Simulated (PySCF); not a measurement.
Two species compared at the same levels of theory.

First species: C₆H₃F₃.
InChI=1S/C6H3F3/c7-4-1-2-5(8)6(9)3-4/h1-3H

Second species: C₄H₃NO₂S.
SMILES: `O=[N+]([O-])c1cccs1`

Levels: B97-2/pcSseg-2 for dipole moment, HOMO energy, LUMO energy and HOMO–LUMO gap; PBE0-D3(BJ)/def2-TZVP for rotational constant A and rotational constant C. Geometries: PBE0-D3(BJ)/def2-TZVP. Each structure is a single optimised conformer of the isolated species, non-relativistic unless stated; the electronic structure was computed with PySCF and density fitting.

The conformers computed, where there is a choice (atom-mapped SMILES and torsion angles):
- `[O:1]=[N+:2]([O-:3])[c:4]1[cH:5][cH:6][cH:7][s:8]1`: O1–N2–C4–C5 180°

(1) Which of the two has the higher rotational constant A, and by how much?

(2) Which has the higher rotational constant C?

(3) Which of the two has the higher HOMO–LUMO gap, and by how much?

(4) Which of the two has the higher dipole moment, and by how much?

(5) Which of the two has the higher HOMO energy, and by how much?

(6) Which of the two has the higher LUMO energy, and by how much?

Results:

(1) The second: 3.872 GHz against 3.113 GHz, a difference of 0.759 GHz.

(2) The second: 1.100 GHz against 0.911 GHz, a difference of 0.189 GHz.

(3) The first: 6.12 eV against 4.89 eV, a difference of 1.23 eV.

(4) The second: 4.95 D against 1.39 D, a difference of 3.56 D.

(5) The first: -7.10 eV against -7.67 eV, a difference of 0.57 eV.

(6) The first: -0.98 eV against -2.78 eV, a difference of 1.80 eV.

On the first: The dipole matches unit charges of opposite sign 0.29 Å apart (1 e·Å = 4.8032 D). A dipole of 1.39 D is allowed in Cs, and pure rotational transitions are dipole-allowed. Isolated species at its PBE0-D3(BJ)/def2-TZVP geometry, gas phase.

On the second: A dipole of 4.95 D is allowed in Cs, and pure rotational transitions are dipole-allowed. In atomic units the dipole is 1.95 e·bohr (1 au = 2.5417 D). Geometry: PBE0-D3(BJ)/def2-TZVP; no solvent, vibrations or thermal averaging.

Wall-clock times with 11 to 12 atoms in the input: B97-2/pcSseg-2 NMR shielding (2 runs), 45 to 69 s each; PBE0-D3(BJ)/def2-TZVP geometry optimisation (2 runs), 5.7 to 7.4 min each. They ran on one thread of Arm Neoverse V1 or Arm Neoverse V2. The times give a sense of scale, and aren't a controlled comparison. The hosts were shared with other jobs.
